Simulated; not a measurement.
Results of a calculation; reference values are marked as such.
Rh, 45 electrons, occupied as [Ar] 3d10 4s2 4p5 4d8 5s1 5p1 (not the ground configuration).

Level of theory: Dirac Kohn-Sham, LDA (Slater exchange, Perdew-Wang correlation), spin-unpolarised, spherical densities, finite nucleus; open shells fill j = l - 1/2 first; Fermi nuclear charge, rms radius 4.4945 fm (a radial shooting solver on a logarithmic mesh with Libxc functionals).

Energy parts (eV):
total: -130029.041
kinetic: 135520.443
electron-nucleus: -314637.248
Hartree: 52726.991
exchange-correlation: -3639.226

Orbitals (lengths in bohr, moments of r in powers of bohr; r(90%) holds 90 % of the orbital's charge):
| orbital | occ. | eigenvalue (eV) | <r^2> | <r^4> | <r> | r(90%) |
|---|---|---|---|---|---|---|
| 1s1/2 | 2 | -23004.35 | 0.001441 | 5.385e-06 | 0.03266 | 0.0586 |
| 2s1/2 | 2 | -3341.750 | 0.02373 | 0.0009712 | 0.1417 | 0.219 |
| 2p1/2 | 2 | -3096.820 | 0.01779 | 0.0006362 | 0.1204 | 0.197 |
| 2p3/2 | 4 | -2952.405 | 0.01913 | 0.0007245 | 0.1252 | 0.204 |
| 3s1/2 | 2 | -602.9471 | 0.1752 | 0.04728 | 0.3911 | 0.577 |
| 3p1/2 | 2 | -506.9310 | 0.1712 | 0.04749 | 0.3835 | 0.579 |
| 3p3/2 | 4 | -482.0703 | 0.1807 | 0.05277 | 0.3943 | 0.594 |
| 3d3/2 | 4 | -311.3123 | 0.1624 | 0.05005 | 0.3685 | 0.586 |
| 3d5/2 | 6 | -306.4035 | 0.1654 | 0.05177 | 0.3720 | 0.591 |
| 4s1/2 | 2 | -88.9375 | 1.074 | 1.740 | 0.9732 | 1.41 |
| 4p1/2 | 2 | -59.4267 | 1.260 | 2.511 | 1.049 | 1.55 |
| 4p3/2 | 3 | -55.3729 | 1.335 | 2.825 | 1.079 | 1.60 |
| 4d3/2 | 4 | -11.3242 | 2.586 | 13.74 | 1.458 | 2.33 |
| 4d5/2 | 4 | -10.8735 | 2.659 | 14.61 | 1.478 | 2.36 |
| 5s1/2 | 1 | -6.6264 | 10.27 | 174.4 | 2.989 | 4.49 |
| 5p1/2 | 1 | -2.3418 | 20.13 | 738.5 | 4.134 | 6.43 |
| 5p3/2 | 0 | -2.1477 | 21.76 | 863.1 | 4.299 | 6.69 |
| 6s1/2 | 0 | -0.3547 | 117.4 | 24130 | 10.05 | 15.2 |

The highest occupied level is 5p1/2 at -2.342 eV. The electron density at the nucleus is 1.205e+05 e/bohr^3. Summed over all electrons, <r^2> = 63.27 bohr^2, which gives a Langevin (diamagnetic) susceptibility term of -50.1 x 10^-6 cm^3/mol. The density falls to 0.001 e/bohr^3 at r = 4.76 bohr.

Timing: the calculation behind this took 0.15 s on one thread (processor not recorded).
